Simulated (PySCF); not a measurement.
Compound: C₆H₄F₃S (charge -1).
SMILES with atom numbers: `[F:1][C:2]([F:3])([F:4])[S:5][c:6]1[cH:7][cH:8][cH-:9][cH:10]1` (hydrogens: H11 on C7; H12 on C8; H13 on C9; H14 on C10)

Geometry (GFN2-xTB, Å), atoms numbered from 1 in this order:
```xyz
14
C6H4F3S angstrom
F      2.4597    1.4139    0.1785
C      2.5934    0.0878   -0.0050
F      2.4835   -0.1102   -1.3306
F      3.8806   -0.1926    0.2997
S      1.4273   -0.9291    1.0027
C     -0.1310   -0.4171    0.4245
C     -0.8516   -1.0242   -0.6182
C     -2.0477   -0.3453   -0.7250
C     -2.0783    0.6678    0.2503
C     -0.9026    0.6229    0.9704
H     -0.5092   -1.8524   -1.2173
H     -2.8306   -0.5507   -1.4417
H     -2.8895    1.3652    0.4052
H     -0.6047    1.2635    1.7844
```

Structure optimised with GFN2-xTB, isolated species.

Masses are those of the commonest isotopes; rigid-rotor values at the optimised geometry. The values belong to one conformer with, in the numbering `[F:1][C:2]([F:3])([F:4])[S:5][c:6]1[cH:7][cH:8][cH-:9][cH:10]1`, C2–S5–C6–C7 92°.

Question: Give the principal moments of inertia and the rotational constants in MHz.

Answer: Ia = 196.49, Ib = 733.13, Ic = 736.70 u·Å²; 505379 MHz·u·Å²/I gives A = 2572, B = 689.3, C = 686.0 MHz.

Question: What kind of rotor is it?

Answer: A near-prolate asymmetric top. Ray's parameter κ = (2B − A − C)/(A − C) = -0.996; −1 is the prolate and +1 the oblate limit.

Question: Is it planar, by Δ = Ic − Ia − Ib?

Answer: Not planar: Δ = Ic − Ia − Ib = -192.92 u·Å². For a rigid frame Δ = −2 Σ m c², so Σ m c² = 96.46 u·Å² lies off the ab plane: 1.61 from hydrogen and 94.85 from heavier atoms. The atom farthest from that plane is 1.23 Å away.

Question: Give the other two planar moments, Paa and Pbb, and the rms extents of the mass along the axes.

Answer: Paa = Σ m a² = (Ib + Ic − Ia)/2 = 636.67 and Pbb = Σ m b² = (Ia + Ic − Ib)/2 = 100.03 u·Å². With the mass M = 165.00 u, the rms extents √(P/M) along a, b and c are 1.96, 0.78, 0.76 Å.

Question: Estimate the classical rotational partition function at 10 K, 25 K and 500 K.

Answer: Point group Cs, symmetry number σ = 1; q = (√π/σ)·√((kT/h)³/(ABC)), k/h = 20836.6 MHz/K: 4830 at 10 K, 19100 at 25 K, 1710000 at 500 K.

No GFN2-xTB frequencies stand behind this structure, so it isn't proved a minimum. Zero-point vibration and centrifugal distortion are left out.

All values are computed, not measured.

Timing: the TDDFT B3LYP/def2-SVPD run behind this (14 atoms in its input) took 53 s of wall time on one thread (processor not recorded).
